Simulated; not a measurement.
Br IV, 32 electrons, occupied as [Ar] 3d9 4s2 4p2 4f1 (not the ground configuration). Method: Dirac Kohn-Sham, PBEsol, spin-unpolarised, spherical densities, finite nucleus; open shells fill j = l - 1/2 first; Fermi nuclear charge, rms radius 4.1629 fm; computed with a radial shooting solver on a logarithmic mesh with Libxc functionals.

Unscreened Slater integrals over Kohn-Sham orbitals (eV). Large and small components are both included. Empty in this configuration: 4p3/2.

\begin{tabular}{lr}
integral & value \\ \hline
F0(4f5/2,4f5/2) & 6.3069 \\
F2(4f5/2,4f5/2) & 3.2999 \\
F4(4f5/2,4f5/2) & 2.1465 \\
F0(4f5/2,4p1/2) & 7.9699 \\
G2(4f5/2,4p1/2) & 1.5744 \\
F0(4f5/2,4s1/2) & 8.0388 \\
G3(4f5/2,4s1/2) & 0.98787 \\
F0(4f5/2,3d5/2) & 8.1958 \\
F2(4f5/2,3d5/2) & 0.52146 \\
F4(4f5/2,3d5/2) & 0.12697 \\
G1(4f5/2,3d5/2) & 0.12483 \\
G3(4f5/2,3d5/2) & 0.070534 \\
G5(4f5/2,3d5/2) & 0.048040 \\
F0(4f5/2,4p3/2) & 7.9594 \\
F2(4f5/2,4p3/2) & 2.5783 \\
G2(4f5/2,4p3/2) & 1.6203 \\
G4(4f5/2,4p3/2) & 1.0690 \\
F0(4p1/2,4p1/2) & 15.054 \\
F0(4p1/2,4s1/2) & 15.792 \\
G1(4p1/2,4s1/2) & 10.760 \\
F0(4p1/2,3d5/2) & 19.347 \\
G3(4p1/2,3d5/2) & 1.4521 \\
F0(4p1/2,4p3/2) & 14.945 \\
G2(4p1/2,4p3/2) & 7.9423 \\
F0(4s1/2,4s1/2) & 16.675 \\
F0(4s1/2,3d5/2) & 21.106 \\
G2(4s1/2,3d5/2) & 1.9107 \\
F0(4s1/2,4p3/2) & 15.663 \\
G1(4s1/2,4p3/2) & 10.598 \\
F0(3d5/2,3d5/2) & 43.713 \\
F2(3d5/2,3d5/2) & 21.091 \\
F4(3d5/2,3d5/2) & 13.302 \\
F0(3d5/2,4p3/2) & 19.100 \\
F2(3d5/2,4p3/2) & 4.3952 \\
G1(3d5/2,4p3/2) & 1.4943 \\
G3(3d5/2,4p3/2) & 1.4065 \\
F0(4p3/2,4p3/2) & 14.839 \\
F2(4p3/2,4p3/2) & 7.8940 \\
\end{tabular}

Time and hardware: the run behind this needed 0.09 s of wall time on one thread (processor not recorded).
